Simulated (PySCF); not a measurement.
**Computed vibrations of Ac(CN)3**

Ac(CN)3 (singlet). PySCF 2.14.0, RKS PBE, Ac Stuttgart RSC 1997 with ECP60, C def2-SVP, N def2-SVP; non-relativistic Hamiltonian with scalar-relativistic core potentials where named; density fitting; no spin-orbit coupling. Central differences of gradients.

```xyz
7

Ac    0.0000    0.0000    0.0000
C     2.5566    0.0000    0.0000
N     3.7378    0.0000    0.0000
C    -1.2783    2.2141    0.0000
N    -1.8689    3.2370    0.0000
C    -1.2783   -2.2141    0.0000
N    -1.8689   -3.2370    0.0000
```

Run from Python with OMP_NUM_THREADS=4. Where DIIS fails, smearing, a level shift and second-order steps follow.
It took 83 s on 4 threads of Arm Neoverse V1 (shared host).

(1) What are the harmonic wavenumbers and infrared intensities?

(2) Is this a minimum?

## Answers

(1) Modes are labelled in D3h; negative numbers are unstable modes, those under 60 cm⁻¹ near the noise; a finer grid moves soft modes by up to 10 cm⁻¹.
| cm⁻¹ | km/mol | symmetry |
| --- | --- | --- |
| -66 | – | a2'' |
| 39 | 8.9 | e' |
| 39 | 8.9 | e' |
| 49 | 4.7 | a2'' |
| 84 | 0.0 | e'' |
| 84 | 0.0 | e'' |
| 108 | 0.0 | a2' |
| 185 | 0.1 | e' |
| 185 | 0.1 | e' |
| 311 | 0.0 | a1' |
| 320 | 127.2 | e' |
| 320 | 127.2 | e' |
| 2159 | 119.0 | e' |
| 2159 | 119.0 | e' |
| 2162 | 0.0 | a1' |

(2) No: 1 unstable; the lowest moves the atoms so:
```
Ac   0.00  0.00  0.11
C    0.00  0.00 -0.56
N    0.00  0.00 -0.11
C    0.00  0.00 -0.56
N    0.00  0.00 -0.11
C    0.00  0.00 -0.56
N    0.00  0.00 -0.11
```
